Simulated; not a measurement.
Nudged elastic band run: Si₆₂B

Input file:

```yaml
crystal:
  lattice:
    - [10.86, 0.0, 0.0]
    - [0.0, 10.86, 0.0]
    - [0.0, 0.0, 10.86]
  atoms:
    - { symbol: Si, position: [0.50105513, 0.00337457, 0.00375427] }
    - { symbol: Si, position: [0.6233338, 0.1355093, 0.1346962] }
    - { symbol: Si, position: [0.74939076, 0.25568521, 0.00632816] }
    - { symbol: Si, position: [0.8652209, 0.39034248, 0.13368758] }
    - { symbol: Si, position: [0.74717199, 0.00139474, 0.24961234] }
    - { symbol: Si, position: [0.87614883, 0.12412081, 0.37145677] }
    - { symbol: Si, position: [-0.00097298, 0.00203597, -0.00043205] }
    - { symbol: Si, position: [0.12224368, 0.12767874, 0.1261372] }
    - { symbol: Si, position: [0.25284579, 0.24889061, 0.00349287] }
    - { symbol: Si, position: [0.3770871, 0.37736566, 0.12992446] }
    - { symbol: Si, position: [0.50392898, 0.50087177, 0.00440602] }
    - { symbol: Si, position: [0.63746765, 0.61494679, 0.13519338] }
    - { symbol: Si, position: [0.75190575, 0.7477227, 0.00263378] }
    - { symbol: Si, position: [0.87446592, 0.87714154, 0.124665] }
    - { symbol: Si, position: [0.25061861, 0.00108694, 0.24805744] }
    - { symbol: Si, position: [0.3739294, 0.12773007, 0.37665256] }
    - { symbol: Si, position: [0.50152913, 0.26479991, 0.26765542] }
    - { symbol: B, position: [0.7795718, 0.53160223, 0.21863268] }
    - { symbol: Si, position: [0.86523231, 0.61652701, 0.35985628] }
    - { symbol: Si, position: [0.49760691, -0.00102331, 0.49911552] }
    - { symbol: Si, position: [0.61967261, 0.12220815, 0.62798556] }
    - { symbol: Si, position: [0.76613028, 0.23077998, 0.51957858], spin: 0.07 }
    - { symbol: Si, position: [0.87642195, 0.37859011, 0.62628737] }
    - { symbol: Si, position: [0.75078474, -0.00032887, 0.75051072] }
    - { symbol: Si, position: [0.87210421, 0.12812032, 0.87780266] }
    - { symbol: Si, position: [-0.00136597, 0.50170214, -0.00071293] }
    - { symbol: Si, position: [0.12309145, 0.62781098, 0.12250396] }
    - { symbol: Si, position: [0.2517137, 0.75086725, -0.00057681] }
    - { symbol: Si, position: [0.37791672, 0.87411861, 0.12593078] }
    - { symbol: Si, position: [-0.00501399, 0.25639506, 0.24795003] }
    - { symbol: Si, position: [0.12350676, 0.37517568, 0.37515223] }
    - { symbol: Si, position: [0.24612776, 0.50182114, 0.24824052] }
    - { symbol: Si, position: [0.37685745, 0.62043299, 0.37256806] }
    - { symbol: Si, position: [0.50403234, 0.7457954, 0.24930146] }
    - { symbol: Si, position: [0.62441353, 0.87425086, 0.37523949] }
    - { symbol: Si, position: [-0.00061154, -0.00189603, 0.49999968] }
    - { symbol: Si, position: [0.12128633, 0.12357682, 0.62674032] }
    - { symbol: Si, position: [0.24545025, 0.24817972, 0.50193116] }
    - { symbol: Si, position: [0.37381105, 0.37328505, 0.62261254] }
    - { symbol: Si, position: [0.500723, 0.48358777, 0.48634383] }
    - { symbol: Si, position: [0.62343619, 0.61568415, 0.6149147] }
    - { symbol: Si, position: [0.74947459, 0.7439182, 0.49460046] }
    - { symbol: Si, position: [0.87222256, 0.87242718, 0.62208631] }
    - { symbol: Si, position: [0.24987405, 0.00025123, 0.74993898] }
    - { symbol: Si, position: [0.37514629, 0.12442, 0.87648192] }
    - { symbol: Si, position: [0.49765488, 0.25102808, 0.75132096] }
    - { symbol: Si, position: [0.624436, 0.37507574, 0.8759227] }
    - { symbol: Si, position: [0.74732832, 0.5005981, 0.74879396] }
    - { symbol: Si, position: [0.87437478, 0.62571567, 0.87304899] }
    - { symbol: Si, position: [-0.00121128, 0.75107023, 0.2488369] }
    - { symbol: Si, position: [0.12789677, 0.87337999, 0.37510762] }
    - { symbol: Si, position: [-0.0050484, 0.502329, 0.49394607] }
    - { symbol: Si, position: [0.12229828, 0.62410317, 0.62258047] }
    - { symbol: Si, position: [0.25278268, 0.74688952, 0.50143132] }
    - { symbol: Si, position: [0.37527909, 0.87370502, 0.62581552] }
    - { symbol: Si, position: [-0.00039043, 0.25033635, 0.7525165] }
    - { symbol: Si, position: [0.12789707, 0.37527845, 0.8771761] }
    - { symbol: Si, position: [0.25058568, 0.50212517, 0.7492068] }
    - { symbol: Si, position: [0.37787503, 0.62430209, 0.8760531] }
    - { symbol: Si, position: [0.50120868, 0.74672795, 0.74719185] }
    - { symbol: Si, position: [0.62683488, 0.87354115, 0.87695625] }
    - { symbol: Si, position: [-0.00088798, 0.7507524, 0.74826787] }
    - { symbol: Si, position: [0.12493496, 0.8754935, 0.87480542] }
magnetization:
  spin_polarized: true
basis:
  ecutwfc: 420.0
kpoints:
  mp_grid: { grid: [1, 1, 1] }
hamiltonian:
  xc: pbesol
  pseudopotentials: { kind: paw, paw: { folder: soft_1 } }
scf:
  occupations: { method: gaussian, width: 0.02 }
  lower_state_search: "off"
neb:
  images: 5
  f_tol: 0.05
  initial_path: linear
  max_iterations: 21
  optimiser: lbfgs
  final_atoms:
    - { symbol: Si, position: [0.50176092, 0.00142516, 0.00227002] }
    - { symbol: Si, position: [0.62437516, 0.12947329, 0.13012322] }
    - { symbol: Si, position: [0.74865986, 0.25347314, 0.00300541] }
    - { symbol: Si, position: [0.87496814, 0.38003662, 0.12503186] }
    - { symbol: Si, position: [0.75051193, 0.00087815, 0.24948807] }
    - { symbol: Si, position: [0.86987678, 0.12947329, 0.37562484] }
    - { symbol: Si, position: [0.00051439, 0.00108974, -0.00051439] }
    - { symbol: Si, position: [0.12380215, 0.1269049, 0.12498943] }
    - { symbol: Si, position: [0.25142516, 0.25176092, 0.00227002] }
    - { symbol: Si, position: [0.37947329, 0.37437516, 0.13012322] }
    - { symbol: Si, position: [0.50347314, 0.49865986, 0.00300541] }
    - { symbol: Si, position: [0.63003662, 0.62496814, 0.12503186] }
    - { symbol: Si, position: [0.75149465, 0.75059938, -0.00059938] }
    - { symbol: Si, position: [0.87562761, 0.87623597, 0.12437239] }
    - { symbol: Si, position: [0.25153097, 0.00153097, 0.24951976] }
    - { symbol: Si, position: [0.37655627, 0.12655627, 0.37622587] }
    - { symbol: Si, position: [0.51049324, 0.26049324, 0.26347616] }
    - { symbol: B, position: [0.59723531, 0.34723531, 0.40276469] }
    - { symbol: Si, position: [0.87496814, 0.62496814, 0.36996338] }
    - { symbol: Si, position: [0.49957439, -0.00079964, 0.50042561] }
    - { symbol: Si, position: [0.62377413, 0.12655627, 0.62344373] }
    - { symbol: Si, position: [0.73652384, 0.26049324, 0.48950676] }
    - { symbol: Si, position: [0.86987678, 0.37437516, 0.62052671] }
    - { symbol: Si, position: [0.75048024, 0.00153097, 0.74846903] }
    - { symbol: Si, position: [0.87501057, 0.1269049, 0.87619785] }
    - { symbol: Si, position: [0.00059938, 0.50149465, -0.00059938] }
    - { symbol: Si, position: [0.12623597, 0.62562761, 0.12437239] }
    - { symbol: Si, position: [0.25108974, 0.75051439, -0.00051439] }
    - { symbol: Si, position: [0.3769049, 0.87380215, 0.12498943] }
    - { symbol: Si, position: [-0.00300541, 0.25347314, 0.25134014] }
    - { symbol: Si, position: [0.12574282, 0.37576557, 0.37423443] }
    - { symbol: Si, position: [0.25087815, 0.50051193, 0.24948807] }
    - { symbol: Si, position: [0.37947329, 0.61987678, 0.37562484] }
    - { symbol: Si, position: [0.50347314, 0.74699459, 0.25134014] }
    - { symbol: Si, position: [0.62576557, 0.87574282, 0.37423443] }
    - { symbol: Si, position: [-0.00227002, 0.00142516, 0.49823908] }
    - { symbol: Si, position: [0.12327294, 0.12480589, 0.62519411] }
    - { symbol: Si, position: [0.24920036, 0.24957439, 0.50042561] }
    - { symbol: Si, position: [0.37655627, 0.37377413, 0.62344373] }
    - { symbol: Si, position: [0.51049324, 0.48652384, 0.48950676] }
    - { symbol: Si, position: [0.62437516, 0.61987678, 0.62052671] }
    - { symbol: Si, position: [0.74865986, 0.74699459, 0.49652686] }
    - { symbol: Si, position: [0.87501057, 0.87380215, 0.6230951] }
    - { symbol: Si, position: [0.2503305, 0.0003305, 0.7496695] }
    - { symbol: Si, position: [0.37480589, 0.12480589, 0.87672706] }
    - { symbol: Si, position: [0.49957439, 0.24957439, 0.75079964] }
    - { symbol: Si, position: [0.62576557, 0.37576557, 0.87425718] }
    - { symbol: Si, position: [0.75051193, 0.50051193, 0.74912185] }
    - { symbol: Si, position: [0.87562761, 0.62562761, 0.87376403] }
    - { symbol: Si, position: [0.00059938, 0.75059938, 0.24850535] }
    - { symbol: Si, position: [0.12613258, 0.87613258, 0.37507403] }
    - { symbol: Si, position: [-0.00300541, 0.49865986, 0.49652686] }
    - { symbol: Si, position: [0.12380215, 0.62501057, 0.6230951] }
    - { symbol: Si, position: [0.25142516, 0.74772998, 0.49823908] }
    - { symbol: Si, position: [0.37480589, 0.87327294, 0.62519411] }
    - { symbol: Si, position: [-0.00227002, 0.25176092, 0.74857484] }
    - { symbol: Si, position: [0.12613258, 0.37492597, 0.87386742] }
    - { symbol: Si, position: [0.25153097, 0.50048024, 0.74846903] }
    - { symbol: Si, position: [0.3769049, 0.62501057, 0.87619785] }
    - { symbol: Si, position: [0.50176092, 0.74772998, 0.74857484] }
    - { symbol: Si, position: [0.62492597, 0.87613258, 0.87386742] }
    - { symbol: Si, position: [0.00051439, 0.75051439, 0.74891026] }
    - { symbol: Si, position: [0.12564504, 0.87564504, 0.87435496] }
  order_check: false
```

Command:

```bash
$ dft run input.yaml --threads 4 --pin off --max-ram 10240MiB --backend cpu --events-out ev --progress --plain --runs-dir out
```

Output, in part (warnings, iteration lines):

```
NEB end point (image 0): max|allowed force component| = 1.904e-2 eV/Å (the criterion of neb.relax_end_points is 1.000e-2)
NEB end point (image 6): max|allowed force component| = 1.072e-2 eV/Å (the criterion of neb.relax_end_points is 1.000e-2)
NEB iter   1: max|band force component| = 9.913e-1 eV/Å  barrier→ = 3.6507 eV  barrier← = 3.5930 eV  Δτ_max = 0.0201 Å  (117 SCF iters)
NEB iter   2: max|band force component| = 8.968e-1 eV/Å  barrier→ = 3.5802 eV  barrier← = 3.5225 eV  Δτ_max = 0.2000 Å  (47 SCF iters)
NEB iter   3: max|band force component| = 4.532e-1 eV/Å  barrier→ = 3.1637 eV  barrier← = 3.1060 eV  CI = image 3  Δτ_max = 0.0081 Å  (58 SCF iters)
NEB iter   4: max|band force component| = 3.457e-1 eV/Å  barrier→ = 3.1467 eV  barrier← = 3.0890 eV  CI = image 3  Δτ_max = 0.0467 Å  (42 SCF iters)
NEB iter   5: max|band force component| = 3.013e-1 eV/Å  barrier→ = 3.0239 eV  barrier← = 2.9662 eV  CI = image 3  Δτ_max = 0.0474 Å  (51 SCF iters)
NEB iter   6: max|band force component| = 3.054e-1 eV/Å  barrier→ = 2.9057 eV  barrier← = 2.8480 eV  CI = image 3  Δτ_max = 0.0061 Å  (49 SCF iters)
NEB iter   7: max|band force component| = 3.341e-1 eV/Å  barrier→ = 2.8928 eV  barrier← = 2.8351 eV  CI = image 3  Δτ_max = 0.0063 Å  (39 SCF iters)
NEB iter   8: max|band force component| = 3.611e-1 eV/Å  barrier→ = 2.8806 eV  barrier← = 2.8229 eV  CI = image 3  Δτ_max = 0.0066 Å  (38 SCF iters)
[... lines left out ...]
Error: NEB band did not converge after 21 iterations: max|band force component| = 5.99e-1 eV/Å (threshold 5.0e-2); raise `neb.max_iterations` in a new run, which can start from the last band evaluated (`neb.initial_path`, with `crystal.atoms` and `neb.final_atoms` set to its first and last images), …
```

The run ended unconverged. The band didn't meet its force threshold, so its energies are provisional: the largest band force was still 0.60 eV/Å, and over the last iterations the top moved between 2.72 and 2.75 eV. Limits of this set-up: coarse k mesh, PAW files made for another functional, a typed lattice constant that wasn't relaxed here.

Final band (atoms are numbered from 1 in the order of the input):

```json
{"image": "0", "path coordinate (Å)": "0.00", "energy (eV)": "0.00", "Si4–B18 (Å)": "2.02", "Si12–B18 (Å)": "2.01", "B18–Si19 (Å)": "2.02"}
{"image": "1", "path coordinate (Å)": "0.69", "energy (eV)": "0.36", "Si4–B18 (Å)": "2.05", "Si12–B18 (Å)": "2.02", "B18–Si19 (Å)": "2.05"}
{"image": "2", "path coordinate (Å)": "1.38", "energy (eV)": "1.66", "Si4–B18 (Å)": "2.26", "Si12–B18 (Å)": "2.14", "B18–Si19 (Å)": "2.26"}
{"image": "3", "path coordinate (Å)": "2.10", "energy (eV)": "2.72", "Si4–B18 (Å)": "2.78", "Si12–B18 (Å)": "2.47", "B18–Si19 (Å)": "2.78"}
{"image": "4", "path coordinate (Å)": "2.73", "energy (eV)": "1.75", "Si4–B18 (Å)": "3.21", "Si12–B18 (Å)": "3.10", "B18–Si19 (Å)": "3.21"}
{"image": "5", "path coordinate (Å)": "3.36", "energy (eV)": "0.47", "Si4–B18 (Å)": "3.75", "Si12–B18 (Å)": "3.73", "B18–Si19 (Å)": "3.75"}
{"image": "6", "path coordinate (Å)": "4.00", "energy (eV)": "0.06", "Si4–B18 (Å)": "4.28", "Si12–B18 (Å)": "4.28", "B18–Si19 (Å)": "4.28"}
```

The run took 24 min on 4 threads of Intel(R) Xeon(R) CPU @ 2.80GHz (Skylake/Cascade Lake), on a shared host, peak memory 3.5 GiB.
